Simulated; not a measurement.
Geometry optimisation, DFT PBE, scalar-relativistic, plane waves, PAW.

The input (input.yaml):

```yaml
crystal:
  lattice:
    - [8.004449, 0.0, 0.0]
    - [4.002224, 6.932056, 0.0]
    - [0.0, 0.0, 21.174753]
  atoms:
    - { symbol: H, position: [0.1666667, 0.1666667, 0.0472261] }
    - { symbol: H, position: [0.6666667, 0.1666667, 0.0472261] }
    - { symbol: H, position: [0.1666667, 0.6666667, 0.0472261] }
    - { symbol: H, position: [0.6666667, 0.6666667, 0.0472261] }
    - { symbol: Ge, position: [0.1666667, 0.1666667, 0.1204264] }
    - { symbol: Ge, position: [0.6666667, 0.1666667, 0.1204264] }
    - { symbol: Ge, position: [0.1666667, 0.6666667, 0.1204264] }
    - { symbol: Ge, position: [0.6666667, 0.6666667, 0.1204264] }
    - { symbol: Ge, position: [-0.1666667, 0.3333333, 0.1590078] }
    - { symbol: Ge, position: [0.3333333, 0.3333333, 0.1590078] }
    - { symbol: Ge, position: [-0.1666667, 0.8333333, 0.1590078] }
    - { symbol: Ge, position: [0.3333333, 0.8333333, 0.1590078] }
    - { symbol: Ge, position: [-0.1666667, 0.3333333, 0.2747518] }
    - { symbol: Ge, position: [0.3333333, 0.3333333, 0.2747518] }
    - { symbol: Ge, position: [-0.1666667, 0.8333333, 0.2747518] }
    - { symbol: Ge, position: [0.3333333, 0.8333333, 0.2747518] }
    - { symbol: Ge, position: [0.0, 0.0, 0.3133332] }
    - { symbol: Ge, position: [0.5, 0.0, 0.3133332] }
    - { symbol: Ge, position: [0.0, 0.5, 0.3133332] }
    - { symbol: Ge, position: [0.5, 0.5, 0.3133332] }
    - { symbol: H, position: [0.0, 0.5, 0.3860613] }
    - { symbol: H, position: [0.5, 0.5, 0.3860613] }
    - { symbol: W, position: [0.0125451, 0.4835062, 0.5315176] }
    - { symbol: F, position: [0.0125451, 0.4835062, 0.4450939] }
    - { symbol: F, position: [0.2411432, 0.4835556, 0.5315176] }
    - { symbol: F, position: [-0.1194932, 0.7474971, 0.5315176] }
    - { symbol: F, position: [-0.2160531, 0.4834567, 0.5315176] }
    - { symbol: F, position: [0.1445834, 0.2195152, 0.5315176] }
    - { symbol: F, position: [0.0125451, 0.4835062, 0.6179412] }
basis:
  ecutwfc: 420.0
kpoints:
  mp_grid: { grid: [2, 2, 1] }
hamiltonian:
  xc: pbe
  pseudopotentials: { kind: paw, paw: { folder: soft_1 } }
scf:
  occupations: { method: gaussian, width: 0.02 }
  lower_state_search: "off"
relax:
  f_tol: 0.03
  max_steps: 60
  adjacent_minimum: "off"
  constraints: [{ sites: [0, 1, 2, 3, 4, 5, 6, 7] }]
output:
  write_density: true
  write_potential: true
  elf: true
  volumetric_format: npy
```

Run as:

```bash
$ dft run input.yaml --threads 4 --pin off --max-ram 10240MiB --backend cpu --events-out ev --progress --plain --runs-dir out
```

Q: Where does it end, and by what steps?

A: It converged. Limits of this set-up: coarse k mesh, slab without dipole correction, no dispersion correction for a molecule that may bind weakly, a typed lattice constant that wasn't relaxed here. After 15 steps the energy has fallen by 2.125 eV; F28 moved furthest, 1.85 Å.

```csv
step,energy less start (eV),largest force component (eV/Å),accepted
0,0.0000,2.589,yes
1,-0.7992,2.123,yes
2,-1.1770,1.783,yes
3,-1.4818,0.736,yes
4,-1.5976,0.238,yes
5,-1.6762,0.274,yes
6,-1.8770,0.374,yes
7,-1.8890,0.379,yes
8,-1.9443,0.288,yes
9,-1.9669,0.198,yes
10,-2.0295,0.314,yes
11,-2.0867,0.285,yes
12,-2.1187,0.228,yes
13,-2.1240,0.049,yes
14,-2.1250,0.034,yes
15,-2.1254,0.018,yes
```

```xyz
29
Lattice="8.0044 0.0000 0.0000 4.0022 6.9321 0.0000 0.0000 0.0000 21.1748" Properties=species:S:1:pos:R:3
H 2.001 1.155 1.000
H 6.003 1.155 1.000
H 4.002 4.621 1.000
H 8.004 4.621 1.000
Ge 2.001 1.155 2.550
Ge 6.003 1.155 2.550
Ge 4.002 4.621 2.550
Ge 8.004 4.621 2.550
Ge 0.007 2.312 3.347
Ge 4.009 2.305 3.392
Ge 2.019 5.785 3.421
Ge 6.015 5.775 3.385
Ge -0.061 2.326 5.805
Ge 3.957 2.143 5.846
Ge 1.735 5.757 5.922
Ge 6.104 5.788 5.868
Ge -0.082 -0.101 5.961
Ge 3.936 0.018 7.239
Ge 2.007 3.402 6.620
Ge 5.916 3.437 6.618
H 1.933 3.369 8.171
H 6.011 3.414 8.170
W 2.119 3.090 12.770
F 2.222 2.768 10.936
F 3.975 3.096 12.867
F 2.133 4.921 12.443
F 0.264 3.088 12.661
F 2.105 1.258 13.085
F 2.018 3.409 14.600
```

Whether the end is a true minimum wasn't checked by a vibrational analysis.

Run time: 6.9 min on 4 threads of Arm Neoverse V2, on a shared host, peak memory 4.5 GiB.
